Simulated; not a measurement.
Minus the highest occupied eigenvalue as an estimate of the ionisation energy, Po60+ to Po79+. The LB94 potential has the -1/r tail that LDA and GGA lack but no energy functional. All-electron calculation, scalar-relativistic Kohn-Sham, LB94 model potential, spin-polarised, spherical densities, finite nucleus; open shells are filled with parallel spins first (spin-orbit coupling, left out, can overturn this in heavy ions); Fermi nuclear charge, rms radius 5.5628 fm. Program: a radial shooting solver on a logarithmic mesh with Libxc functionals.

| species | configuration | HOMO | -e(HOMO) (eV) | <r> (bohr) | IE, NIST (eV) | kind |
|---|---|---|---|---|---|---|
| Po60+ | [Ar] 3d6 | 3d down | 6427.2 | 0.146 | 6405 | theory |
| Po61+ | [Ar] 3d5 | 3d up | 6615.1 | 0.145 | 6557 | theory |
| Po62+ | [Ar] 3d4 | 3d up | 6774.0 | 0.144 | 6856 | theory |
| Po63+ | [Ar] 3d3 | 3d up | 6934.2 | 0.143 | 7015 | theory |
| Po64+ | [Ar] 3d2 | 3d up | 7095.3 | 0.142 | 7191 | theory |
| Po65+ | [Ar] 3d1 | 3d up | 7257.4 | 0.141 | 7350 | theory |
| Po66+ | [Ar] | 3p | 7983.5 | 0.158 | 7810 | theory |
| Po67+ | [Ne] 3s2 3p5 | 3p down | 8129.1 | 0.158 | 7950 | theory |
| Po68+ | [Ne] 3s2 3p4 | 3p down | 8275.3 | 0.157 | 8100 | theory |
| Po69+ | [Ne] 3s2 3p3 | 3p up | 8444.2 | 0.156 | 8240 | theory |
| Po70+ | [Ne] 3s2 3p2 | 3p up | 8592.7 | 0.156 | 9050 | theory |
| Po71+ | [Ne] 3s2 3p1 | 3p up | 8741.7 | 0.155 | 9220 | theory |
| Po72+ | [Ne] 3s2 | 3s | 9596.4 | 0.155 | 9550 | theory |
| Po73+ | [Ne] 3s1 | 3s up | 9753.0 | 0.155 | 9710 | theory |
| Po74+ | [Ne] | 2p | 21320 | 0.0586 | 20670 | theory |
| Po75+ | [He] 2s2 2p5 | 2p down | 21711 | 0.0583 | 21050 | theory |
| Po76+ | [He] 2s2 2p4 | 2p down | 22100 | 0.0579 | 21470 | theory |
| Po77+ | [He] 2s2 2p3 | 2p up | 22584 | 0.0576 | 21860 | theory |
| Po78+ | [He] 2s2 2p2 | 2p up | 22985 | 0.0573 | 24860 | theory |
| Po79+ | [He] 2s2 2p1 | 2p up | 23384 | 0.0570 | 25360 | theory |

Reference values: NIST Atomic Spectra Database (exp. = measured, semi-emp. = semi-empirical, theory = theoretical value adopted there). Open shells are spherical and high-spin; term and fine-structure splittings are not resolved. Spin-orbit splitting is averaged out at the scalar-relativistic level.

Timing: 20 timed runs behind this needed 0.05 to 0.11 s of wall time each (median 0.08 s), on one thread (processor not recorded).
